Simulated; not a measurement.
The numbers below are computed, except where a source is named.
Species: the einsteinium ion Es3+. Configuration: [Rn] 5f10.

Level of theory: non-relativistic Kohn-Sham, PBEsol, spin-polarised, spherical densities, point nucleus; open shells are filled with parallel spins first (spin-orbit coupling, left out, can overturn this in heavy ions); relativity is left out, which matters for an element this heavy (a radial shooting solver on a logarithmic mesh with Libxc functionals).

Energy parts (Ry):
| part | energy |
|---|---|
| total | -61084.6457 |
| kinetic | 61072.2982 |
| electron-nucleus | -144768.8188 |
| Hartree | 23581.6801 |
| exchange-correlation | -969.8051 |

Orbitals (lengths in bohr, moments of r in powers of bohr; r(max) is where P^2 peaks; r(90%) holds 90 % of the orbital's charge):
orbital  occ.  eigenvalue (Ry)      <r>   <1/r>  r(90%)   r(max)
1s down     1        -8598.344  0.01527   98.42  0.0271  0.01014
1s up       1        -8598.344  0.01527   98.42  0.0271  0.01014
2s up       1        -1515.275  0.06373   23.41  0.0975  0.05476
2s down     1        -1515.269  0.06373   23.41  0.0975  0.05476
2p up       3        -1469.913  0.05369   23.47  0.0865  0.04233
2p down     3        -1469.910  0.05368   23.47  0.0865  0.04233
3s up       1        -392.4384   0.1578   9.280   0.229   0.1473
3s down     1        -392.3805   0.1578   9.281   0.229   0.1473
3p up       3        -369.8560   0.1493   9.251   0.222   0.1378
3p down     3        -369.8024   0.1493   9.251   0.222   0.1378
3d up       5        -327.6162   0.1290   9.212   0.198   0.1070
3d down     5        -327.5759   0.1290   9.212   0.198   0.1070
4s up       1        -104.0584   0.3323   4.265   0.472   0.3182
4s down     1        -104.0326   0.3323   4.266   0.472   0.3183
4p up       3        -93.35602   0.3304   4.194   0.474   0.3142
4p down     3        -93.32887   0.3304   4.195   0.474   0.3142
4d up       5        -73.31422   0.3239   4.056   0.476   0.3006
4d down     5        -73.28286   0.3239   4.056   0.476   0.3006
4f up       7        -45.31600   0.3056   3.846   0.467   0.2511
4f down     7        -45.26945   0.3056   3.846   0.467   0.2512
5s up       1        -24.32205   0.6720   2.028   0.945   0.6414
5s down     1        -24.14077   0.6713   2.031   0.944   0.6408
5p up       3        -19.97704   0.6959   1.940   0.987   0.6570
5p down     3        -19.79052   0.6951   1.943   0.986   0.6563
5d up       5        -12.26501   0.7592   1.744    1.10   0.6946
5d down     5        -12.06981   0.7587   1.746    1.10   0.6937
6s up       1         -4.85426    1.495  0.8620    2.12    1.366
6s down     1         -4.74458    1.509  0.8522    2.14    1.374
6p up       3         -3.61634    1.661  0.7698    2.38    1.487
6p down     3         -3.53006    1.680  0.7589    2.41    1.499
5f up       7         -3.16988    1.010   1.297    1.57   0.8079
5f down     3         -2.98484    1.021   1.288    1.60   0.8073

The highest occupied level is 5f down at -40.611 eV. Spin moment in Bohr magnetons: 4. The spin density at the nucleus is 0.017 e/bohr^3 (1s 0.001, 2s -0.367, 3s -0.649, 4s -0.181, 5s -2.231, 6s 3.444). Summed over all electrons, <r^2> = 50.95 bohr^2, which gives a Langevin (diamagnetic) susceptibility term of -40.4 x 10^-6 cm^3/mol.

The run behind this took 0.26 s on one thread (processor not recorded).
